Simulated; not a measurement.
Reactions of CH$_{6}$OSSi (`OCS[SiH3]`).

Calculated with an electronic-structure code (gas phase, PBE0-D4/def2-TZVP geometries, no zero-point term in ΔE). CBS: MP2 limit from def2 TZ/QZ plus the TZ coupled-cluster correction, frozen cores. This one scheme is used for every species. DFT in def2-TZVPP. Open shells (•) are unrestricted, without spin–orbit coupling. For Ga outer-core shells are correlated without core-valence functions, which leaves a few kJ/mol of doubt a bond. Scalar relativity is left out up to krypton. One conformer a species, not always the lowest.

```tsv
reaction	B2PLYP (kJ/mol)	PBE0-D4 (kJ/mol)	MP2/CBS(def2) (kJ/mol)	CCSD(T)/CBS(def2) (kJ/mol)
`OCS[SiH3]` → `C[SiH](O)S`	-250	-241	-261	-252
`OCS[SiH3]` + `[NH2][GaH][SiH3]` → `[NH2][GaH][SiH2][SiH3]` + `OCS`	52	45	58	51
`OCS[SiH3]` + `FBO[SiH3]` → `OCB(F)O[SiH3]` + `[SiH3]S`	-46	-46	-42	-46
`OCS[SiH3]` + H–F → `FCS[SiH3]` + H₂O	-3	2	6	2
`OCS[SiH3]` → `[CH2]O`• + `[SiH3][S]`•	288	302	337	313
`OCS[SiH3]` → `OCS` + `[SiH2]`	291	312	321	297
`OCS[SiH3]` + `[CH2]1[NH][AlH]1` → `[SiH3][N]1[CH2][AlH]1` + `OCS`	-12	-1	-9	-9
`OCS[SiH3]` → `[SiH3]OCS`	-32	-16	-25	-26
```

Largest T1 diagnostic: 0.016, for `[CH2]O`•.

Wall times of runs on species here (2 to 12 atoms): PBE0-D4/def2-TZVPP single point (17 runs), 0.15 to 9 s each on 2 to 4 threads; PBE0-D4/def2-TZVP vibrational analysis (15 runs), 0.8 s to 3.4 min each on 2 threads. They ran on various AMD EPYC, Arm Neoverse and Intel Xeon processors (where recorded). Some hosts were shared with other jobs. The program was a development build.
